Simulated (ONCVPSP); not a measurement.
**How hard is this einsteinium (Es) ONCV potential?**

einsteinium, optimised norm-conserving Vanderbilt (ONCV), made with ONCVPSP 4.0.1 (PBE, scalar-relativistic). Core [Xe] 4f14 5d10, reference 5f11 6s2 6p6 6d0.5 7s1.5. Waves: 6s+7s: rc 2.05 bohr, ncon 4, nbas 9, qcut 4.5 1/bohr, 2 projectors; 6p: rc 2.05 bohr, ncon 4, nbas 7, qcut 8.5 1/bohr, 2 projectors, debl 3.3 Ha; 6d: rc 4.00 bohr, ncon 4, nbas 9, qcut 3.8 1/bohr, 2 projectors, debl 0.7 Ha; 5f: rc 1.00 bohr, ncon 3, nbas 6, qcut 11.2 1/bohr, local. Local part: the f channel. Core correction: Teter function, fcfact 1.75, rcfact 1.6.

Q: For each optimised wave give the share of its norm inside rc, the residual kinetic energy above qcut (Ha) and the cutoffs (Ha) for errors of 10, 1, 0.1 and 0.01 mHa per electron.

A:

```
         wave  norm inside rc  residual KE  10 mHa  1 mHa  0.1 mHa     0.01 mHa
           6s           0.955      3.5e-04     4.2    8.8     33.9         58.2
           7s           0.055      2.6e-04     2.8    8.3     15.4         59.5
           6p           0.795      3.6e-08    15.3   20.7     25.2         28.7
p projector 2           0.140      2.9e-08    16.4   21.7     25.8         29.1
           6d           0.562      2.2e-07     3.2    4.4      5.3          6.2
d projector 2           0.272      4.6e-06     3.9    5.1      6.2          7.3
           5f           0.466      4.6e-03    58.4  131.5    218.4  not reached
```

The occupied waves need 132 Ha and 218 Ha for 1 and 0.1 mHa. Note: ghosts flagged at negative energy: s at -266.4 eV, p at -92.8 eV, d at -50.5 eV; no localised positive-energy state flagged. A true bound ghost makes a file unfit for plane-wave use. 3 of 4 tests not solved or not reliable.

Run time: the ONCVPSP run behind this needed 6 s of wall time on one thread (processor not recorded).
